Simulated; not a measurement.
The numbers below are computed, except where a source is named.
Exchange energies: the exact (Fock) value of the Kohn-Sham orbitals and density-functional approximations, in hartree. Species: Mt4+ [Rn] 5f14 6d5; N [He] 2s2 2p3. Level of theory: non-relativistic Kohn-Sham, r2SCAN, spin-polarised, spherical densities, point nucleus; meta-GGA in the generalised Kohn-Sham scheme (a radial shooting solver on a logarithmic mesh with Libxc functionals). Every spin shell is full or empty, so the densities are truly spherical. Functionals are evaluated on that one density, not self-consistently.

| functional | Mt4+ | N |
|---|---|---|
| exact | -568.800 | -6.59146 |
| LDA | -549.80 | -5.8933 |
| B88 | -568.88 | -6.5883 |
| revPBE | -567.12 | -6.6004 |
| PW91 | -568.78 | -6.5691 |
| PW86 | -565.84 | -6.6387 |
| OPTX | -581.43 | -6.5923 |
| AM05 | -550.66 | -6.0198 |
| B86b | -568.44 | -6.5944 |
| G96 | -571.32 | -6.5895 |
| TPSS | -565.81 | -6.6207 |
| r2SCAN | -567.29 | -6.5924 |
| MS2 | -564.75 | -6.6212 |
| TASK | -559.59 | -6.4272 |

Run times: of two timed runs behind this, the shorter took 0.1 s of wall time and the longer 0.35 s, on one thread (processor not recorded).
